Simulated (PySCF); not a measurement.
Parents of the type formyl-X, proton added and the species left after one step. Isolated molecules, 0 K electronic values unless said otherwise. One relaxed conformer stands for each flexible species; it need not be the lowest. The site is fixed along the series; a substituent can offer a better one. Strings in code marks are SMILES.

Method: PySCF with PBE-D3(BJ)/def2-TZVP // TPSSh-D3(BJ)/def2-TZVP. All candidates: charge +1, multiplicity 1. Excitations are Tamm–Dancoff values on a coarser integration grid. The basis has no diffuse functions, so Rydberg states are missing or too high.

```yaml
brightest of the four lowest singlets (TDA): 6.37 eV
HOMO–LUMO gap: 4.77 eV
HOMO: -14.97 eV
```

Which member has these values?
(A) `[H]/[O+]=C/SC` (C–S–C–O torsion 0°)
(B) `[H]/[O+]=C\C1CC1` (O–C–C–C torsion 149°)
(C) `[H]/[O+]=C\B`
(D) `[H]/[O+]=C\B(O)O`

C, `[H]/[O+]=C\B`. The others give `[H]/[O+]=C\C1CC1` (O–C–C–C torsion 149°): 6.68 eV, 4.66 eV, -13.26 eV; `[H]/[O+]=C\B(O)O`: 5.14 eV, 2.96 eV, -13.28 eV; `[H]/[O+]=C/SC` (C–S–C–O torsion 0°): 6.06 eV, 4.10 eV, -12.91 eV
